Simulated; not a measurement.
Neutral nobelium inside a hard spherical wall (all orbitals vanish at R), configuration held at [Rn] 5f14 7s2 and not refilled when levels cross. All-electron calculation, scalar-relativistic Kohn-Sham, PBEsol, spin-polarised, spherical densities, finite nucleus; Fermi nuclear charge, rms radius 5.9 fm (estimated from 0.836 A^(1/3) + 0.57 fm). Program: a radial shooting solver on a logarithmic mesh with Libxc functionals. Eigenvalues in eV for spin up, with the zero of energy where the potential of the charges vanishes at infinity; a dash marks a level that is unbound or too diffuse for the functional's potential to be trusted. A positive occupied level is held by the wall or, in an anion where self-interaction has pushed it up, behind a barrier. The pressure on the wall is -dE/dV.

| R (bohr) | E (hartree) | kinetic (hartree) | e(6s) | e(6p) | e(5f) | e(7s) | e(7p, empty) | e(6d, empty) | pressure (GPa) |
|---|---|---|---|---|---|---|---|---|---|
| free | -36533.2955 | 45139.822 | -63.750 | -25.715 | -5.852 | -4.144 | - | - | 0 |
| 20 | -36533.2955 | 45139.822 | -63.750 | -25.715 | -5.852 | -4.144 | -0.758 | -0.269 | < 0.0001 |
| 12 | -36533.2953 | 45139.824 | -63.733 | -25.698 | -5.835 | -4.130 | -0.625 | -0.205 | 0.00283 |
| 10 | -36533.2942 | 45139.837 | -63.655 | -25.621 | -5.758 | -4.067 | -0.356 | -0.073 | 0.0322 |
| 8 | -36533.2853 | 45139.908 | -63.302 | -25.273 | -5.410 | -3.741 | 0.534 | 0.387 | 0.373 |
| 7 | -36533.2678 | 45140.021 | -62.848 | -24.831 | -4.964 | -3.250 | 1.649 | 0.952 | 1.32 |
| 5 | -36533.0808 | 45140.949 | -60.469 | -22.578 | -2.596 | 0.445 | 8.813 | 4.147 | 21.8 |
| 4 | -36532.6030 | 45143.120 | -57.109 | -19.486 | 0.880 | 7.699 | 21.184 | 9.066 | 130 |
| 3.5 | -36531.9240 | 45146.187 | -53.639 | -16.200 | 4.621 | 16.389 | 34.731 | 14.333 | 382 |
| 2.5 | -36525.7753 | 45172.257 | -34.451 | 4.892 | 26.417 | 74.703 | 113.86 | 46.302 | 5580 |
| 2 | -36511.1115 | 45228.506 | -3.559 | 43.949 | 59.374 | 177.84 | 240.17 | 101.82 | 30700 |

Run times: 11 timed runs behind this took 0.29 to 0.42 s of wall time each (median 0.37 s), on one thread (processor not recorded).
